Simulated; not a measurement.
Reactions of `CO[SiH](C)[SiH3]`.

Calculated with an electronic-structure code (gas phase, PBE0-D4/def2-TZVP geometries, no zero-point term in ΔE). CBS: MP2 limit from def2 TZ/QZ plus the TZ coupled-cluster correction, frozen cores. This one scheme is used for every species. Double bonds are as drawn, so ΔE can hold a change between cis and trans. For Ga outer-core shells are correlated without core-valence functions, which leaves a few kJ/mol of doubt a bond. Scalar relativity is left out up to krypton. One conformer a species, not always the lowest.

(1) Order these by ΔE at CCSD(T)/CBS, lowest first. (An estimate is asked.)
A. `CO[SiH](C)[SiH3]` + `CBCl` → `CB([SiH3])Cl` + `CO[SiH2]C`
B. `CO[SiH](C)[SiH3]` + `B/C=C/O` → `B/C=C/O[SiH3]` + `CO[SiH2]C`
C. `CO[SiH](C)[SiH3]` + `C=CCCCC` → `C=CCCCCC` + `CO[SiH2][SiH3]`
D. `CO[SiH](C)[SiH3]` + `[SiH3][GaH][SH]` → `[SiH3][S][GaH][SiH3]` + `CO[SiH2]C`

Largest T1 diagnostic: 0.014, for `[SiH3][GaH][SH]`.

Answers

(1) B (-0.80 eV), D (-0.68 eV), A (+0.15 eV), C (+0.49 eV).

Wall-clock times of runs on species here: PBE0-D4/def2-TZVP vibrational analysis (6 runs), 52 s to 7.9 min each. They ran on 2 to 4 threads of Arm Neoverse V2 or Intel Xeon Platinum 8259CL (where recorded). Some shared hosts; development build.
